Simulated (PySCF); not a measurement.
Spin states and ions at one geometry of [WO(CN)4]−

PySCF 2.14.0, UKS r2SCAN, W def2-SVP with ECP60, O def2-SVP, C def2-SVP, N def2-SVP; non-relativistic Hamiltonian with scalar-relativistic core potentials where named; density fitting; no spin-orbit coupling; singlets restricted, open shells unrestricted. The geometry is relaxed for charge -1, doublet, vacuum:

```xyz
10

W    -0.2864    0.0001    0.0724
O    -1.2688    0.0011    1.4549
C    -1.5081    0.0002   -1.6678
N    -2.2098    0.0006   -2.6064
C     1.7473   -0.0007    0.6807
N     2.8581   -0.0014    1.0538
C     0.1305    2.0016   -0.5029
N     0.3443    3.1167   -0.7933
C     0.1293   -2.0020   -0.5016
N     0.3463   -3.1161   -0.7931
```

Energies count from the relaxed state; an electron taken off or put on is at rest in vacuum. Charges and spins are Mulliken's.

| state | energy (eV) | spin squared | charge on W1 (e) | spin on W1 (e) | dipole about the centre of mass (D) |
| --- | --- | --- | --- | --- | --- |
| charge -1, doublet, vacuum | 0.00 | 0.76 | 1.09 | 0.92 | 2.99 |
| charge -1, quartet, vacuum | 4.64 | 3.78 | 0.87 | 1.33 | 2.81 |

**Question.** What does the state charge 0, singlet, vacuum give?

**Answer.** energy (eV) 5.45, spin squared 0.00, charge on W1 (e) 1.36, spin on W1 (e) 0.00, dipole about the centre of mass (D) 1.61.

With an electron taken off (singlet) the charges change, summed by element, by W +0.27 e, O +0.10 e, C +0.08 e, N +0.56 e. The vertical ionisation energy is 5.45 eV, against −ε(HOMO) = 2.99 eV over both spins of the relaxed state. The level lies 2.5 eV too high, as is usual for semilocal functionals and global hybrids, which keep a self-interaction error.

Open shells may have lower solutions than those found. Hard to converge, so the more doubtful: charge -1, quartet, vacuum.

No frequency check is given that shows the relaxed geometry to be a minimum.

Time and hardware: 4 timed runs behind this (inputs of 10 atoms) took 5.2 s to 8.8 min of wall time each, on 4 threads of Intel Xeon 6975P-C (Granite Rapids). The hosts were shared, so the times are rough.
